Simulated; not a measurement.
Values are calculated unless marked as measured or tabulated.
Db II, 104 electrons, occupied as [Rn] 5f14 6d2 7s2 (the NIST ground configuration). Code: a radial shooting solver on a logarithmic mesh with Libxc functionals. Model: Dirac Kohn-Sham, LDA (Slater exchange, VWN5 correlation), spin-unpolarised, spherical densities, finite nucleus; open shells fill j = l - 1/2 first; Fermi nuclear charge, rms radius 5.96 fm (estimated from 0.836 A^(1/3) + 0.57 fm).

Radial electron density D(r) = 4 pi r^2 rho(r):

```
   r/bohr * D(r) (the largest magnitude, 210, reaches the edge; | marks zero)
 0.002663 |                               *
 0.003125 |                                   *
 0.003667 |                                       *
 0.004269 |                                          *
  0.00501 |                                            *
 0.005833 |                                             *
 0.006845 |                                              *
 0.008032 |                                             *
 0.009351 |                                           *
  0.01097 |                                         *
  0.01277 |                                        *
  0.01499 |                                       *
  0.01759 |                                        *
  0.02048 |                                           *
  0.02403 |                                               *
  0.02798 |                                                   *
  0.03283 |                                                      *
  0.03822 |                                                     *
  0.04486 |                                                  *
  0.05264 |                                              *
  0.06128 |                                            *
  0.07191 |                                               *
  0.08372 |                                                   *
  0.09825 |                                                      *
   0.1153 |                                                   *
   0.1342 |                                           *
   0.1575 |                                     *
   0.1834 |                                    *
   0.2152 |                                        *
   0.2505 |                                        *
    0.294 |                                  *
    0.345 |                       *
   0.4016 |                 *
   0.4713 |               *
   0.5487 |               *
   0.6439 |              *
   0.7556 |           *
   0.8796 |        *
    1.032 |      *
    1.202 |    *
     1.41 |  *
    1.655 | *
    1.927 |*
    2.261 |*
    2.632 |*
    3.089 *
    3.596 *
     4.22 *
    4.952 *
    5.765 *
    6.765 *
    7.875 *
    9.242 *
```

D(r) has 5 maxima, at r = 0.00668, 0.0344, 0.0982, 0.235, 0.536 bohr, and minima at 0.0149, 0.0603, 0.171, 0.479 bohr, inside which lie 2.17, 10.67, 30.39, 63.98 electrons.

Timing: the run behind this took 0.16 s of wall time on one thread (processor not recorded).
